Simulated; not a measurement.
Values are calculated unless marked as measured or tabulated.
All-electron atom: Db II in [Rn] 5f14 6d2 7s2.

Code: a radial shooting solver on a logarithmic mesh with Libxc functionals. Model: Dirac Kohn-Sham, PBE, spin-unpolarised, spherical densities, point nucleus; open shells fill j = l - 1/2 first.

Energy parts (eV):
part                       energy
total                 -1082817.45
kinetic                1466893.44
electron-nucleus      -2926134.11
Hartree                 393247.27
exchange-correlation    -16824.05

Orbitals (lengths in bohr, moments of r in powers of bohr; <r^-3> diverges for s and p1/2):
| orbital | occ. | eigenvalue (eV) | <r^-3> | <r^4> | <r> | <1/r> |
|---|---|---|---|---|---|---|
| 1s1/2 | 2 | -161822.9 | - | 9.201e-08 | 0.01100 | 162.0 |
| 2s1/2 | 2 | -31889.30 | - | 0.00001157 | 0.04529 | 42.32 |
| 2p1/2 | 2 | -30840.82 | - | 6.329e-06 | 0.03589 | 42.04 |
| 2p3/2 | 4 | -23247.30 | 57760 | 0.00001576 | 0.04810 | 26.61 |
| 3s1/2 | 2 | -8380.848 | - | 0.0004138 | 0.1191 | 15.02 |
| 3p1/2 | 2 | -7911.767 | - | 0.0003427 | 0.1111 | 14.85 |
| 3p3/2 | 4 | -6102.208 | 15210 | 0.0006628 | 0.1328 | 10.74 |
| 3d3/2 | 4 | -5414.718 | 2742 | 0.0004049 | 0.1136 | 10.65 |
| 3d5/2 | 6 | -5082.930 | 1928 | 0.0004824 | 0.1197 | 9.960 |
| 4s1/2 | 2 | -2303.408 | - | 0.007923 | 0.2564 | 6.408 |
| 4p1/2 | 2 | -2085.693 | - | 0.007826 | 0.2530 | 6.273 |
| 4p3/2 | 4 | -1583.802 | 4314 | 0.01391 | 0.2937 | 4.872 |
| 4d3/2 | 4 | -1256.223 | 750.9 | 0.01356 | 0.2862 | 4.702 |
| 4d5/2 | 6 | -1170.354 | 510.8 | 0.01569 | 0.2974 | 4.459 |
| 4f5/2 | 6 | -738.9518 | 135.5 | 0.01374 | 0.2782 | 4.232 |
| 4f7/2 | 8 | -714.4315 | 124.3 | 0.01471 | 0.2835 | 4.141 |
| 5s1/2 | 2 | -558.1040 | - | 0.1229 | 0.5151 | 2.928 |
| 5p1/2 | 2 | -466.1547 | - | 0.1394 | 0.5283 | 2.806 |
| 5p3/2 | 4 | -330.5541 | 1157 | 0.2510 | 0.6120 | 2.263 |
| 5d3/2 | 4 | -200.0229 | 176.3 | 0.3640 | 0.6600 | 2.048 |
| 5d5/2 | 6 | -180.3470 | 117.2 | 0.4293 | 0.6873 | 1.947 |
| 5f5/2 | 6 | -33.0849 | 19.28 | 1.699 | 0.8883 | 1.485 |
| 5f7/2 | 8 | -29.7553 | 17.16 | 1.957 | 0.9148 | 1.441 |
| 6s1/2 | 2 | -91.9470 | - | 2.714 | 1.110 | 1.234 |
| 6p1/2 | 2 | -62.9777 | - | 4.126 | 1.219 | 1.108 |
| 6p3/2 | 4 | -40.1910 | 178.2 | 9.325 | 1.486 | 0.8725 |
| 6d3/2 | 2 | -11.1525 | 12.48 | 59.94 | 2.219 | 0.5791 |
| 6d5/2 | 0 | -9.8357 | 7.542 | 80.95 | 2.386 | 0.5362 |
| 7s1/2 | 2 | -13.2355 | - | 135.8 | 2.913 | 0.4338 |

The highest occupied level is 6d3/2 at -11.152 eV. The density falls to 0.001 e/bohr^3 at r = 4.50 bohr.

The run behind this took 0.26 s on one thread (processor not recorded).
